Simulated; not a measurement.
Results of a calculation; reference values are marked as such.
Species: Nd V. Configuration: [Xe] 4f2.

Code: a radial shooting solver on a logarithmic mesh with Libxc functionals. Model: scalar-relativistic Kohn-Sham, BLYP, spin-polarised, spherical densities, finite nucleus; open shells are filled with parallel spins first (spin-orbit coupling, left out, can overturn this in heavy ions); Fermi nuclear charge, rms radius 4.9123 fm.

Energy parts (eV):
total: -261810.60
kinetic: 278643.32
electron-nucleus: -633005.49
Hartree: 98569.46
exchange-correlation: -6017.89

Orbitals (lengths in bohr, moments of r in powers of bohr; <r^-3> diverges for s and p1/2; r(max) is where P^2 peaks; r(90%) holds 90 % of the orbital's charge):
1s down: occ. 1; eigenvalue (eV) -43453.61; r(max) 0.01510; r(90%) 0.0426; <r^2> 0.0007599
1s up: occ. 1; eigenvalue (eV) -43453.61; r(max) 0.01510; r(90%) 0.0426; <r^2> 0.0007599
2s up: occ. 1; eigenvalue (eV) -7071.995; r(max) 0.08550; r(90%) 0.156; <r^2> 0.01204
2s down: occ. 1; eigenvalue (eV) -7071.986; r(max) 0.08550; r(90%) 0.156; <r^2> 0.01204
2p up: occ. 3; eigenvalue (eV) -6328.023; <r^-3> 9017; r(max) 0.06892; r(90%) 0.145; <r^2> 0.009624
2p down: occ. 3; eigenvalue (eV) -6328.017; <r^-3> 9017; r(max) 0.06892; r(90%) 0.145; <r^2> 0.009624
3s up: occ. 1; eigenvalue (eV) -1576.601; r(max) 0.2438; r(90%) 0.391; <r^2> 0.08110
3s down: occ. 1; eigenvalue (eV) -1575.930; r(max) 0.2438; r(90%) 0.391; <r^2> 0.08105
3p up: occ. 3; eigenvalue (eV) -1341.967; <r^-3> 1834; r(max) 0.2388; r(90%) 0.396; <r^2> 0.08114
3p down: occ. 3; eigenvalue (eV) -1341.300; <r^-3> 1836; r(max) 0.2388; r(90%) 0.396; <r^2> 0.08108
3d up: occ. 5; eigenvalue (eV) -1016.047; <r^-3> 250.3; r(max) 0.1961; r(90%) 0.378; <r^2> 0.06887
3d down: occ. 5; eigenvalue (eV) -1015.529; <r^-3> 250.5; r(max) 0.1961; r(90%) 0.377; <r^2> 0.06880
4s up: occ. 1; eigenvalue (eV) -355.4100; r(max) 0.5641; r(90%) 0.868; <r^2> 0.4126
4s down: occ. 1; eigenvalue (eV) -353.6196; r(max) 0.5640; r(90%) 0.868; <r^2> 0.4126
4p up: occ. 3; eigenvalue (eV) -278.1499; <r^-3> 405.3; r(max) 0.5883; r(90%) 0.929; <r^2> 0.4643
4p down: occ. 3; eigenvalue (eV) -276.3665; <r^-3> 405.2; r(max) 0.5882; r(90%) 0.929; <r^2> 0.4644
4d up: occ. 5; eigenvalue (eV) -168.1675; <r^-3> 46.17; r(max) 0.6151; r(90%) 1.05; <r^2> 0.5632
4d down: occ. 5; eigenvalue (eV) -166.4101; <r^-3> 46.12; r(max) 0.6150; r(90%) 1.05; <r^2> 0.5641
5s up: occ. 1; eigenvalue (eV) -83.2369; r(max) 1.279; r(90%) 1.99; <r^2> 2.175
5s down: occ. 1; eigenvalue (eV) -82.3357; r(max) 1.284; r(90%) 2.00; <r^2> 2.197
5p up: occ. 3; eigenvalue (eV) -62.6570; <r^-3> 67.63; r(max) 1.423; r(90%) 2.27; <r^2> 2.793
5p down: occ. 3; eigenvalue (eV) -61.9713; <r^-3> 66.25; r(max) 1.430; r(90%) 2.28; <r^2> 2.827
4f up: occ. 2; eigenvalue (eV) -50.2838; <r^-3> 6.153; r(max) 0.6355; r(90%) 1.49; <r^2> 1.002
4f down: occ. 0; eigenvalue (eV) -48.7026; <r^-3> 6.086; r(max) 0.6363; r(90%) 1.51; <r^2> 1.027

The highest occupied level is 4f up at -50.284 eV. Spin moment in Bohr magnetons: 2. Summed over all electrons, <r^2> = 33.91 bohr^2, which gives a Langevin (diamagnetic) susceptibility term of -26.9 x 10^-6 cm^3/mol. The electron density at the nucleus is 4.726e+05 e/bohr^3 (large components only).

Run time: the calculation behind this needed 0.26 s (wall time) on one thread (processor not recorded).
